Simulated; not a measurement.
Stepwise reaction of `C=C[Si](N)(N)O` with hydrogen chloride, as a gas-phase model of exchange steps in deposition or etching. ΔE in kJ/mol.

Isolated molecules relaxed with PBE0-D4/def2-TZVP; ΔE leaves out vibrations. CBS: MP2 limit from def2 TZ/QZ plus the TZ coupled-cluster correction, frozen cores. This one scheme is used for every species. DFT in def2-TZVPP. B3LYP here is the variant with VWN-RPA as its local correlation; programs differ in this. One conformer a species, not always the lowest.

```
step                                          reaction  PBE-D4  B3LYP-D4  ωB97M-V  CCSD(T)/CBS
   1  `C=C[Si](N)(N)O` + HCl → `C=C[Si](N)(O)Cl` + NH₃   -46.5     -42.6    -43.2        -42.3
```

(1) Give the row of step 2, `C=C[Si](N)(O)Cl` + HCl → `C=C[Si](O)(Cl)Cl` + NH₃. (Best estimate.)

(2) By hand: ΔE of the 2 steps together at CCSD(T)/CBS.

Answers

(1) Computed: 
```csv
step,reaction,PBE-D4,B3LYP-D4,ωB97M-V,CCSD(T)/CBS
2,`C=C[Si](N)(O)Cl` + HCl → `C=C[Si](O)(Cl)Cl` + NH₃,-44.8,-40.6,-40.7,-40.1
```

(2) (-42.3) + (-40.1) = -82.4 kJ/mol, or -41.2 kJ/mol a step.

In ΔE the steps differ by no more than 2.2 kJ/mol. All are downhill at CCSD(T)/CBS. PBE-D4 differs from CCSD(T)/CBS by -4.7 to -4.2 kJ/mol a step. Isolated molecules leave out the surface, adducts and barriers. Largest T1 diagnostic: 0.011.

Wall-clock times of runs on species here (2 to 14 atoms): B97M-V/def2-TZVPP single point (3 runs), 0.7 to 11 s each on 2 threads, plus one NVIDIA H100 GPU for one of the runs; PBE0-D4/def2-TZVP relaxation (5 runs), 0.65 to 42 s each on 2 threads, plus one NVIDIA H100 GPU for 3 of the runs. The processor was AMD EPYC 7R13 (where recorded). Some hosts and some GPUs were shared, so the times are rough. The program was a development build.
